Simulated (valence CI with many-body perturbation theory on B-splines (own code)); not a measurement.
Values are calculated unless marked as measured or tabulated.
**Fm69+: magnetic and hyperfine properties of the levels**

Method: valence CI with perturbative core correlation (CI+MBPT): three valence electrons over a frozen Dirac-Fock core [Ar] 3d10, a basis of 11 s, 11 p, 10 d, 8 f, 5 g, 2 h functions for each j, with the one-electron correlation potential Σ1 (screened to all orders), the two-electron term Σ2, the three-electron term Σ3, Breit, model QED; selected single and double excitations, second order for the rest, scaled by the run's own slope (own B-spline code, finite nucleus).

The last digits are not significant, and no measured levels were compared; by estimate large intervals hold to a few tenths of a per cent, small ones and those within an open d or f shell to about a per cent.

A/g_I is the dipole constant over the nuclear g factor μ/I (μ in nuclear magnetons, uniformly magnetised nucleus), B/Q the quadrupole constant per barn. Both hold the static response of the core; the bare values leave it out. Large factors of s and p1/2 electrons are usually good to 5 to 10 %; those of open d and f shells near neutrality can be off by tens of per cent, and small factors of p3/2, d and f electrons come from cancelling terms and can be off by a factor of two or in sign, in half-filled shells by more. B is blank for J = 1/2, where it vanishes, and for nearly pure S terms. Energies count from the lowest level.

Levels are named by their leading jj configuration (3d3/2^4 stands for four electrons in 3d with j = 3/2), which in mixed levels can hold well under half, so a name can repeat and another be missing. Letters in brackets count levels of one name in rising energy.

```csv
Level,E (Ry),g,A/g_I (MHz),A/g_I bare,B/Q (MHz/b),B/Q bare
(4s^2 4p1/2) J=1/2,0.00,0.650,3530000,3440000,,
(4s 4p1/2^2) J=1/2,12.72,2.050,9370000,9130000,,
(4s^2 4p3/2) J=3/2,36.81,1.323,199000,191000,442000,432000
(4s 4p1/2 4p3/2) J=3/2 [a],47.88,1.622,1870000,1820000,362000,353000
(4s 4p1/2 4p3/2) J=5/2,48.89,1.329,2690000,2620000,389000,380000
(4s 4p1/2 4p3/2) J=3/2 [b],50.17,1.010,224000,218000,214000,209000
(4s 4p1/2 4p3/2) J=1/2,50.38,1.294,-3940000,-3840000,,
(4s^2 4d3/2) J=3/2,55.90,0.800,74200,75400,84000,83300
(4p1/2^2 4p3/2) J=3/2,62.81,1.309,230000,222000,417000,407000
(4s^2 4d5/2) J=5/2,62.94,1.192,58000,58200,81300,80100
(4s 4p1/2 4d3/2) J=3/2 [a],66.01,0.512,-763000,-741000,81600,80600
(4s 4p1/2 4d3/2) J=5/2,66.97,1.014,2620000,2560000,55000,55100
(4s 4p1/2 4d3/2) J=1/2,68.44,0.420,-4130000,-4020000,,
(4s 4p1/2 4d3/2) J=3/2 [b],68.74,1.244,2540000,2480000,55100,54200
(4s 4p1/2 4d5/2) J=5/2 [a],74.16,1.356,848000,829000,78800,77500
(4s 4p1/2 4d5/2) J=7/2,74.94,1.232,1850000,1810000,38600,38300
(4s 4p1/2 4d5/2) J=5/2 [b],75.60,1.032,-14800,-11700,83400,81900
(4s 4p1/2 4d5/2) J=3/2,75.77,1.116,-2440000,-2370000,41000,40500
(4p1/2^2 4d3/2) J=3/2,80.57,0.782,101000,99000,82300,81600
(4s^2 4f5/2) J=5/2,82.25,0.848,15800,18100,27500,24900
(4s^2 4f7/2) J=7/2,84.58,1.135,30600,31500,28200,24000
(4s 4p3/2^2) J=5/2,85.22,1.444,2040000,1990000,58400,57100
(4s 4p3/2^2) J=1/2,87.13,1.955,9410000,9170000,,
(4s 4p3/2^2) J=3/2,87.47,1.191,-1640000,-1600000,-47300,-46300
(4p1/2^2 4d5/2) J=5/2,88.57,1.188,466,4500,67800,66700
(4s 4p1/2 4f5/2) J=5/2 [a],93.36,0.701,-545000,-529000,24700,22100
(4s 4p1/2 4f5/2) J=7/2,94.17,0.993,1820000,1780000,-9120,-10800
(4s 4p1/2 4f5/2) J=5/2 [b],94.69,1.060,1270000,1240000,47800,45200
(4s 4p1/2 4f5/2) J=3/2,94.75,0.647,-2540000,-2470000,1580,461
(4s 4p1/2 4f7/2) J=7/2 [a],95.86,1.220,419000,410000,20600,16500
(4s 4p1/2 4f7/2) J=9/2,96.69,1.180,1440000,1410000,-20800,-23900
(4s 4p1/2 4f7/2) J=7/2 [b],96.97,1.053,49000,50100,54800,50500
(4s 4p1/2 4f7/2) J=5/2,97.14,1.064,-1740000,-1690000,1130,-1540
(4p1/2 4p3/2^2) J=3/2,99.12,1.446,-433000,-424000,15200,14900
(4p1/2 4p3/2^2) J=5/2,99.26,1.181,914000,888000,13500,13200
(4p1/2 4p3/2^2) J=1/2,100.18,0.655,3560000,3460000,,
(4s 4p3/2 4d3/2) J=3/2 [a],103.78,1.275,996000,970000,-1470,-2170
(4s 4p3/2 4d3/2) J=1/2 [a],103.80,2.216,4410000,4290000,,
(4s 4p3/2 4d3/2) J=5/2 [a],103.85,1.224,1280000,1250000,179000,175000
(4s 4p3/2 4d3/2) J=7/2,104.29,1.214,1460000,1420000,499000,489000
```

Cost: the calculation behind this needed 2.3 min of wall time on one thread of Intel Xeon Platinum 8259CL (Skylake/Cascade Lake). The host was shared, so the time is rough.
